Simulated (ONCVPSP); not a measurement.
PBEsol ONCV dataset for polonium, scalar-relativistic all-electron reference.

```
Element                 : polonium (Po)
Generator               : ONCVPSP 4.0.1
Type                    : optimised norm-conserving Vanderbilt (ONCV)
Functional              : PBEsol
Relativity              : scalar-relativistic
Frozen core             : [Xe] 4f14
Valence charge          : 16
Reference configuration : 5d10 6s2 6p4
Partial waves           : 6s: rc 2.00 bohr, ncon 4, nbas 8, qcut 3.1 1/bohr, 2 projectors, debl 3.9 Ha; 6p: rc 2.64 bohr, ncon 4, nbas 9, qcut 3.5 1/bohr, 2 projectors, debl 0.8 Ha; 5d: rc 1.18 bohr, ncon 4, nbas 9, qcut 7.6 1/bohr, 3 projectors, debl 3.3 Ha
Local potential         : polynomial inside 0.92 bohr (lpopt 5, dvloc0 4 Ha)
Core correction         : Teter function, fcfact 5, rcfact 1.1
```

All-electron outer shells of the reference configuration (PBEsol, scalar-relativistic, ld1.x):

```
shell  level (eV)  outermost node (bohr)  outermost maximum (bohr)
   5s     -171.91                   0.43                      0.76
   5p     -106.14                   0.47                      0.83
   5d      -33.20                   0.50                      0.99
   6s      -16.97                   0.96                      1.79
   6p       -5.65                   1.11                      2.30
```

**Question.** Does the generator finish with these settings?

**Answer.** Yes, a potential is produced and its reference levels are reproduced.

**Question.** Estimate the cutoffs (Ha) at which the residual kinetic energy of the hardest occupied pseudo-wave falls to 1 and 0.1 mHa per electron.

**Answer.** 33 Ha and 43 Ha.

**Question.** Does the potential have ghost states?

**Answer.** Ghosts flagged at negative energy: s at -251.3 eV, p at -154.8 eV; GHOST(+) flagged for s at 128.3 eV. A true bound ghost makes a file unfit for plane-wave use.

**Question.** Which valence shell sets the plane-wave cutoff?

**Answer.** 6s: 33 Ha for 1 mHa per electron, against 27 Ha for 5d.

**Question.** Tests: 5d10 6s2 6p3; 5d10 6s2 6p2; 5d10 6s2 6p1; 5d10 6s1 6p4. Which has the largest error in its energy relative to the reference configuration, and how large is it?

**Answer.** 5d10 6s2 6p1, with -65 meV (all-electron minus pseudo) on +51.86 eV.

Time and hardware: the ONCVPSP run behind this needed 9.2 s on one thread (processor not recorded).
